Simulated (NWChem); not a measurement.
System: Ga2N2H4Cl4; SMILES of its parts [NH2][Ga]([Cl])[Cl].[NH2][Ga]([Cl])[Cl]

Here is an NWChem input.

```
start job
memory heap 200 mb stack 900 mb global 1100 mb
geometry units angstroms
  Ga     1.438978    -0.039772    -0.005858
  Ga    -1.438978     0.039770     0.005858
  N      0.039959     1.449003    -0.022355
  H      0.053091     2.046160    -0.851440
  H      0.060449     2.071249     0.787916
  Cl     2.380821    -0.037221     1.842844
  Cl     2.364191    -0.093923    -1.862135
  N     -0.039956    -1.449003     0.022355
  H     -0.060449    -2.071249    -0.787916
  H     -0.053091    -2.046160     0.851440
  Cl    -2.364191     0.093923     1.862135
  Cl    -2.380821     0.037222    -1.842844
end
basis spherical
  * library def2-svp
end
dft
  xc pbe0
  iterations 150
  semidirect filesize 400000000
end
driver
  maxiter 120
end
task dft optimize
```

NWChem printed, in part:

```
             Northwest Computational Chemistry Package (NWChem) 7.3.0
             --------------------------------------------------------

 D2H symmetry detected

                             Geometry "geometry" -> ""
                             -------------------------

 Output coordinates in angstroms (scale by  1.889725989 to convert to a.u.)

  No.       Tag          Charge          X              Y              Z
 ---- ---------------- ---------- -------------- -------------- --------------
    1 Ga                  31.0000     0.00000000     1.43953942     0.00000000
    2 Ga                  31.0000     0.00000000    -1.43953942     0.00000000
    3 N                    7.0000     0.00000000     0.00000000     1.44972620
    4 H                    1.0000    -0.81978224     0.00000000     2.05973199
    5 H                    1.0000     0.81978224     0.00000000     2.05973199
    6 Cl                  17.0000     1.85272509     2.37343158     0.00000000
    7 Cl                  17.0000    -1.85272509     2.37343158     0.00000000
    8 N                    7.0000     0.00000000     0.00000000    -1.44972620
    9 H                    1.0000    -0.81978224     0.00000000    -2.05973199
   10 H                    1.0000     0.81978224     0.00000000    -2.05973199
   11 Cl                  17.0000     1.85272509    -2.37343158     0.00000000
   12 Cl                  17.0000    -1.85272509    -2.37343158     0.00000000

 Effective nuclear repulsion energy (a.u.)    1668.3125860959

      Symmetry information
      --------------------

 Group name             D2h
 Group number             26
 Group order               8
 No. of unique centers     4

                                Z-matrix (autoz)
                                --------

 Units are Angstrom for bonds and degrees for angles

[...]

      ----------------------
      Optimization converged
      ----------------------

  Step       Energy      Delta E   Gmax     Grms     Xrms     Xmax
  ---- ---------------- -------- -------- -------- -------- --------
@    6   -5800.40637933 -1.3D-06  0.00016  0.00003  0.00051  0.00133
                                     ok       ok       ok       ok

                                Z-matrix (autoz)
                                --------

 Units are Angstrom for bonds and degrees for angles

      Type          Name      I     J     K     L     M      Value     Gradient
      ----------- --------  ----- ----- ----- ----- ----- ---------- ----------
    1 Stretch                  1     2                       2.88180   -0.00016
    2 Stretch                  1     3                       1.99004   -0.00011
    3 Stretch                  1     6                       2.15310   -0.00003
    4 Stretch                  1     7                       2.15310   -0.00003
    5 Stretch                  1     8                       1.99004   -0.00011
    6 Stretch                  2     3                       1.99004   -0.00011
    7 Stretch                  2     8                       1.99004   -0.00011
    8 Stretch                  2    11                       2.15310   -0.00003
    9 Stretch                  2    12                       2.15310   -0.00003
   10 Stretch                  3     4                       1.02164   -0.00004
   11 Stretch                  3     5                       1.02164   -0.00004
   12 Stretch                  8     9                       1.02164   -0.00004
   13 Stretch                  8    10                       1.02164   -0.00004
   14 Bend                     1     2     3                43.60966    0.00000
   15 Bend                     1     2     8                43.60966    0.00000
   16 Bend                     1     2    11               119.47022   -0.00000
   17 Bend                     1     2    12               119.47022   -0.00000
   18 Bend                     1     3     2                92.78068   -0.00000
   19 Bend                     1     3     4               114.11415    0.00000
   20 Bend                     1     3     5               114.11415    0.00000
   21 Bend                     1     8     2                92.78068   -0.00000
   22 Bend                     1     8     9               114.11415    0.00000
   23 Bend                     1     8    10               114.11415    0.00000
   24 Bend                     2     1     3                43.60966    0.00000
   25 Bend                     2     1     6               119.47022   -0.00000
   26 Bend                     2     1     7               119.47022   -0.00000
   27 Bend                     2     1     8                43.60966    0.00000
   28 Bend                     2     3     4               114.11415    0.00000
   29 Bend                     2     3     5               114.11415    0.00000
   30 Bend                     2     8     9               114.11415    0.00000
   31 Bend                     2     8    10               114.11415    0.00000
   32 Bend                     3     1     6               110.86789   -0.00000
   33 Bend                     3     1     7               110.86789   -0.00000
   34 Bend                     3     1     8                87.21932    0.00000
   35 Bend                     3     2     8                87.21932    0.00000
   36 Bend                     3     2    11               110.86789   -0.00000
   37 Bend                     3     2    12               110.86789   -0.00000
   38 Bend                     4     3     5               107.35470   -0.00000
   39 Bend                     6     1     7               121.05956    0.00001
   40 Bend                     6     1     8               110.86789   -0.00000
   41 Bend                     7     1     8               110.86789   -0.00000
   42 Bend                     8     2    11               110.86789   -0.00000
   43 Bend                     8     2    12               110.86789   -0.00000
   44 Bend                     9     8    10               107.35470   -0.00000
   45 Bend                    11     2    12               121.05956    0.00001
   46 Torsion                  1     2     3     4         118.02693    0.00000
   47 Torsion                  1     2     3     5        -118.02693   -0.00000
   48 Torsion                  1     2     8     9        -118.02693   -0.00000
   49 Torsion                  1     2     8    10         118.02693    0.00000
   50 Torsion                  1     3     2     8           0.00000   -0.00000
   51 Torsion                  1     3     2    11         111.29404   -0.00000
   52 Torsion                  1     3     2    12        -111.29404    0.00000
   53 Torsion                  1     8     2     3          -0.00000    0.00000
   54 Torsion                  1     8     2    11        -111.29404    0.00000
   55 Torsion                  1     8     2    12         111.29404   -0.00000
   56 Torsion                  2     1     3     4        -118.02693   -0.00000
   57 Torsion                  2     1     3     5         118.02693    0.00000
   58 Torsion                  2     1     8     9         118.02693    0.00000
   59 Torsion                  2     1     8    10        -118.02693   -0.00000
   60 Torsion                  2     3     1     6        -111.29404    0.00000
   61 Torsion                  2     3     1     7         111.29404   -0.00000
   62 Torsion                  2     3     1     8          -0.00000    0.00000
   63 Torsion                  2     8     1     3           0.00000   -0.00000
   64 Torsion                  2     8     1     6         111.29404   -0.00000
   65 Torsion                  2     8     1     7        -111.29404    0.00000
   66 Torsion                  3     1     2     8         180.00000   -0.00000
   67 Torsion                  3     1     2    11         -90.00000    0.00000
   68 Torsion                  3     1     2    12          90.00000   -0.00000
   69 Torsion                  3     1     8     9         118.02693    0.00000
   70 Torsion                  3     1     8    10        -118.02693   -0.00000
   71 Torsion                  3     2     1     6          90.00000    0.00000
   72 Torsion                  3     2     1     7         -90.00000   -0.00000
   73 Torsion                  3     2     1     8         180.00000    0.00000
   74 Torsion                  3     2     8     9        -118.02693   -0.00000
   75 Torsion                  3     2     8    10         118.02693    0.00000
   76 Torsion                  4     3     1     6         130.67903    0.00000
   77 Torsion                  4     3     1     7          -6.73289   -0.00000
   78 Torsion                  4     3     1     8        -118.02693   -0.00000
   79 Torsion                  4     3     2     8         118.02693    0.00000
   80 Torsion                  4     3     2    11        -130.67903   -0.00000
   81 Torsion                  4     3     2    12           6.73289    0.00000
   82 Torsion                  5     3     1     6           6.73289    0.00000
   83 Torsion                  5     3     1     7        -130.67903   -0.00000
   84 Torsion                  5     3     1     8         118.02693    0.00000
   85 Torsion                  5     3     2     8        -118.02693   -0.00000
   86 Torsion                  5     3     2    11          -6.73289   -0.00000
   87 Torsion                  5     3     2    12         130.67903    0.00000
   88 Torsion                  6     1     2     8         -90.00000   -0.00000
   89 Torsion                  6     1     2    11           0.00000    0.00000
   90 Torsion                  6     1     2    12         180.00000    0.00000
   91 Torsion                  6     1     8     9        -130.67903   -0.00000
   92 Torsion                  6     1     8    10          -6.73289   -0.00000
   93 Torsion                  7     1     2     8          90.00000   -0.00000
   94 Torsion                  7     1     2    11         180.00000   -0.00000
   95 Torsion                  7     1     2    12          -0.00000   -0.00000
   96 Torsion                  7     1     8     9           6.73289    0.00000
   97 Torsion                  7     1     8    10         130.67903    0.00000
   98 Torsion                  8     1     2    11          90.00000    0.00000
   99 Torsion                  8     1     2    12         -90.00000    0.00000
  100 Torsion                  9     8     2    11         130.67903    0.00000
  101 Torsion                  9     8     2    12          -6.73289   -0.00000
  102 Torsion                 10     8     2    11           6.73289    0.00000
  103 Torsion                 10     8     2    12        -130.67903   -0.00000

                         Geometry "geometry" -> "geometry"
                         ---------------------------------

 Output coordinates in angstroms (scale by  1.889725989 to convert to a.u.)

[...]
```

Level: PBE0/def2-SVP. No frequency run checked for a minimum.
